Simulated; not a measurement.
Gas-phase electronic energies from the program, PBE0-D4/def2-TZVP geometries. CCSD(T)/CBS is the MP2 limit (def2-TZVPP, def2-QZVPP) plus CCSD(T) − MP2 in def2-TZVPP, frozen cores. Functionals use def2-TZVPP. Scalar relativity is left out up to krypton. One conformer a species, not always the lowest. Close contacts that the SMILES don't draw, and that count in the energies: F···Al 2.03 Å in `[F][Al]([F])[O]CC(F)(F)F`.

Reaction (cleavage of the Al–Zn bond): `[F][Al]([F])[Zn][O][SiH3]` + `OCC(F)(F)F` → `[F][Al]([F])[O]CC(F)(F)F` + `[SiH3][O][ZnH]`

`[F][Al]([F])[Zn][O][SiH3]`:

```xyz
9

F    -2.287   -0.298    3.720
Al   -1.165    0.638    2.967
F    -0.509    1.869    3.837
Zn   -0.500    0.219    0.680
O    -0.068   -0.075   -1.011
Si    0.897   -0.487   -2.243
H     2.022    0.480   -2.397
H     1.489   -1.841   -2.039
H     0.122   -0.506   -3.514
```

`OCC(F)(F)F`:

Z-matrix (Å, degrees):
```
C
C 1 1.515
O 1 1.395 2 112.2
H 1 1.091 2 107.8 3 -118.5
H 1 1.097 2 107.1 3 124.9
F 2 1.345 1 110.7 3 -58.4
F 2 1.332 1 112.6 3 61.7
F 2 1.338 1 110.5 3 -177.5
H 3 0.962 1 108.8 2 63.6
```

`[F][Al]([F])[O]CC(F)(F)F`:

```xyz
11

F    -1.426   -2.290   -1.222
Al   -1.171   -1.289    0.048
F    -1.392   -1.875    1.564
O    -1.248    0.410   -0.210
C    -0.138    1.151    0.141
C     1.117    0.372   -0.214
F     2.182    0.675    0.491
F     0.835   -0.999    0.085
F     1.424    0.374   -1.493
H    -0.096    2.100   -0.406
H    -0.086    1.371    1.216
```

`[SiH3][O][ZnH]`:

```xyz
7

Si   -0.646    0.453   -0.837
O     0.152   -0.582    0.116
Zn    1.177   -0.942    1.504
H    -1.524    1.365   -0.045
H    -1.504   -0.297   -1.795
H     0.293    1.306   -1.623
H     2.052   -1.301    2.680
```

**Question.** Is it downhill or uphill in electronic energy at CCSD(T)/CBS, and by how much? (Estimate.)

**Answer.** The calculation gave: Downhill: ΔE = -0.95 eV.

**Question.** What do these levels give: r2SCAN0-D4, BHLYP-D4, BLYP, BHLYP, CCSD/def2-SVP, HF/CBS(def2)? (Estimate.)

**Answer.** Computed: r2SCAN0-D4 -1.02, BHLYP-D4 -0.98, BLYP -0.75, BHLYP -0.92, CCSD/def2-SVP -1.06, HF/CBS(def2) -0.94 eV.

Largest T1 diagnostic among the species: 0.016.

From PBE to PBE0 (25 % exact exchange), in def2-TZVPP and without D4, ΔE moves by −0.07 eV. The D4 term adds −0.10 eV with B3LYP and −0.05 eV with PBE0; it sums over pairs of atoms, weighted by their polarisabilities, and B3LYP, whose exchange is more repulsive, gets the larger term.

B3LYP here is the variant with VWN-RPA as its local correlation; programs differ in this.

Wall-clock times of runs on species here (7 to 11 atoms): PBE0-D4/def2-TZVPP single point (4 runs), 0.8 to 13 s each on 2 to 4 threads, plus one NVIDIA H100 GPU for 2 of the runs; r2SCAN0-D4/def2-TZVPP single point (4 runs), 1.2 to 14 s each on 2 to 4 threads, plus one NVIDIA H100 GPU for 2 of the runs; PBE0-D4/def2-TZVP relaxation (4 runs), 7.5 to 42 s each on 2 to 4 threads, plus one NVIDIA H100 GPU for 2 of the runs; PBE0-D4/def2-TZVP vibrational analysis (3 runs), 38 to 56 s each on 2 to 4 threads, plus one NVIDIA H100 GPU for one of the runs. They ran on AMD EPYC 7R13 or AMD EPYC 9R45 (where recorded). Some hosts and some GPUs were shared, so the times are rough. The program was a development build.
